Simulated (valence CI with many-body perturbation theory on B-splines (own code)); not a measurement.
The numbers below are computed, except where a source is named.
Hyperfine factors and g values of No²⁰⁺

Level of theory: configuration interaction combined with many-body perturbation theory (CI+MBPT): four valence electrons over a frozen Dirac-Fock core [Xe] 4f14 5d10, radial functions for each j: 7 s, 7 p, 7 d, 7 f, 4 g, 2 h, with the one-electron correlation potential Σ1 (screened to all orders), the two-electron term Σ2, the three-electron term Σ3, Breit, model QED; selected single and double excitations, second order for the rest, scaled by the run's own slope (own B-spline code, finite nucleus).

No measured spectrum was set against this ion. As an estimate, terms of the open shell hold to a few per cent of their energy, and close levels can change places; configurations with another count of f electrons can be misplaced by thousands of cm⁻¹.

A/g_I is the dipole constant over the nuclear g factor μ/I (μ in nuclear magnetons, uniformly magnetised nucleus), B/Q the quadrupole constant per barn. Both hold the static response of the core; the bare values leave it out. Large factors of s and p1/2 electrons are usually good to 5 to 10 %; those of open d and f shells near neutrality can be off by tens of per cent, and small factors of p3/2, d and f electrons come from cancelling terms and can be off by a factor of two or in sign, in half-filled shells by more. B is blank for J = 1/2, where it vanishes, and for nearly pure S terms. Energies count from the lowest level. Levels with J = 0 are left out.

Levels are named by their leading jj configuration (3d3/2^4 stands for four electrons in 3d with j = 3/2), which in mixed levels can hold well under half, so a name can repeat and another be missing. Letters in brackets count levels of one name in rising energy.

```csv
Level,E (cm⁻¹),g,A/g_I (MHz),A/g_I bare,B/Q (MHz/b),B/Q bare
(5f5/2^2 6s^2) J=4,0.0,0.836,2320,2510,3880,2990
(5f5/2^2 6s^2) J=2,10977,0.755,2240,2060,-2040,-1510
(5f5/2 5f7/2 6s^2) J=5,29040,1.032,1830,2210,4730,3410
(5f5/2 5f7/2 6s^2) J=4,35601,1.073,1910,2390,638,370
(5f5/2 5f7/2 6s^2) J=3,35848,1.082,1690,2100,-1340,-1080
(5f5/2 5f7/2 6s^2) J=6,48165,1.112,1660,2270,7110,5020
(5f5/2 5f7/2 6s^2) J=2,53002,1.158,1500,1980,-2130,-1670
(5f5/2 5f7/2 6s^2) J=1,61182,1.499,724,1350,1580,1140
(5f7/2^2 6s^2) J=4,67858,1.137,1620,2030,-437,-294
(5f7/2^2 6s^2) J=6,71507,1.051,1760,1960,8650,6330
(5f7/2^2 6s^2) J=2,86409,1.247,971,1860,-3370,-2380
(5f5/2 6s^2 6p1/2) J=3,123700,0.827,49400,47100,2760,1840
(5f5/2 6s^2 6p1/2) J=2,135110,0.874,-43300,-40500,1260,567
(5f5/2^3 6s) J=4,135550,0.649,-75100,-71300,828,683
(5f5/2^3 6s) J=5,144760,0.932,53400,50600,706,549
(5f5/2^3 6s) J=1,157280,0.284,-191000,-182000,-185,-158
(5f7/2 6s^2 6p1/2) J=3,159900,1.192,-33600,-31200,2070,845
(5f5/2^3 6s) J=2 [a],161180,1.164,150000,142000,676,454
(5f5/2^2 5f7/2 6s) J=6 [a],164250,1.071,46300,44200,1560,1030
(5f7/2 6s^2 6p1/2) J=4,164540,1.087,36500,35000,1030,-256
(5f5/2^3 6s) J=2 [b],168650,0.515,-107000,-102000,-605,-453
(5f5/2^2 5f7/2 6s) J=5 [a],170260,0.976,-7310,-6400,384,206
(5f5/2^3 6s) J=3,173480,1.080,94500,89700,1310,949
(5f5/2^2 5f7/2 6s) J=4 [a],177670,0.992,-30100,-27800,-1920,-1490
(5f5/2^2 5f7/2 6s) J=2 [a],178320,1.454,108000,103000,-1530,-1240
(5f5/2^2 5f7/2 6s) J=7 [a],178510,1.141,46500,44700,3000,1970
(5f5/2^2 5f7/2 6s) J=3 [a],179710,1.071,32300,31100,-3060,-2310
(5f5/2^2 5f7/2 6s) J=5 [b],182510,1.058,50100,47900,-926,-698
(5f5/2^2 5f7/2 6s) J=4 [b],187740,1.188,61500,58900,3.98,-143
(5f5/2^2 5f7/2 6s) J=6 [b],189190,0.947,-35000,-32600,4030,2870
(5f5/2^2 5f7/2 6s) J=1 [a],189270,1.045,-124000,-116000,-1270,-915
(5f5/2^2 5f7/2 6s) J=8 [a],189710,1.179,50200,48400,4730,3130
(5f5/2^2 5f7/2 6s) J=2 [b],190780,1.141,27800,27000,-552,-402
(5f5/2^2 5f7/2 6s) J=4 [c],191470,1.067,54100,51600,-267,-182
(5f5/2^2 5f7/2 6s) J=3 [b],193190,0.981,9170,9000,-854,-645
(5f5/2^2 5f7/2 6s) J=3 [c],197190,1.134,25800,25300,931,639
(5f5/2^2 5f7/2 6s) J=5 [c],198520,1.214,45100,43600,2460,1560
```

Timing: the calculation behind this took 5.4 min (wall time) on one thread of Intel Xeon at 2.3 GHz. The host was shared, so the time is rough.
